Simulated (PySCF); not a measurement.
Cartesian coordinates in Å; atom numbers follow the order of the lines, from 1:
```xyz
26

C     3.288   -0.845    1.171
C     2.140   -1.314    0.683
C     1.431   -0.774   -0.523
N    -0.006   -0.600   -0.337
N    -0.610   -1.809   -0.146
C    -1.856   -1.988   -0.365
C    -2.863   -1.043   -0.939
Si   -0.580    0.976    0.253
C     0.678    1.726    1.426
C    -0.877    2.186   -1.153
H     3.800    0.010    0.714
H     3.767   -1.295    2.045
H     1.640   -2.169    1.153
H     1.584   -1.460   -1.375
H     1.868    0.192   -0.826
H    -2.195   -3.012   -0.156
H    -3.541   -1.596   -1.607
H    -2.372   -0.251   -1.523
H    -3.488   -0.562   -0.170
H    -1.842    0.710    1.002
H     0.267    2.659    1.846
H     0.910    1.042    2.255
H     1.624    1.976    0.921
H    -1.654    1.841   -1.852
H     0.051    2.334   -1.729
H    -1.185    3.168   -0.757
```

Geometry: PBE0-D3(BJ)/def2-SVP; GIAO absolute shieldings from PySCF 2.14, gas phase, non-relativistic, averaged over equivalent atoms.

At PBE/pcSseg-1 (257 basis functions, 75 s wall time on 1 thread of an Arm Neoverse V2, shared host):
| atoms | σ (ppm) |
| --- | --- |
| C2 | 33.0 |
| C6 | 41.3 |
| C1 | 61.0 |
| C3 | 119.6 |
| C7 | 160.0 |
| C9/C10 | 179.6 |
| N5 | -137.2 |
| N4 | 126.7 |
| Si8 | 340.2 |
| H13 | 24.25 |
| H16 | 24.55 |
| H12 | 25.99 |
| H11 | 26.03 |
| H20 | 26.30 |
| H14/H15 | 27.65 |
| H17/H18/H19 | 29.25 |
| H21/H22/H23/H24/H25/H26 | 30.91 |

Predict the values at PBE0/pcSseg-1 on the same geometry.

Results:


| atoms | σ at PBE0/pcSseg-1 | change |
| --- | --- | --- |
| C2 | 36.0 | +3.0 |
| C6 | 41.2 | -0.1 |
| C1 | 63.4 | +2.4 |
| C3 | 126.7 | +7.1 |
| C7 | 164.6 | +4.6 |
| C9/C10 | 184.0 | +4.4 |
| N5 | -143.5 | -6.3 |
| N4 | 139.2 | +12.5 |
| Si8 | 356.2 | +16.0 |
| H13 | 24.32 | +0.07 |
| H16 | 24.54 | -0.01 |
| H12 | 26.00 | +0.01 |
| H11 | 26.05 | +0.02 |
| H20 | 26.59 | +0.29 |
| H14/H15 | 27.84 | +0.19 |
| H17/H18/H19 | 29.36 | +0.11 |
| H21/H22/H23/H24/H25/H26 | 31.01 | +0.10 |

The largest change is at Si8 (silicon bonded to 2 C, N, H). Cost: 257 basis functions, 66 s wall time on 1 thread of an Arm Neoverse V2, shared host. The order of the carbon signals is the same at both levels.
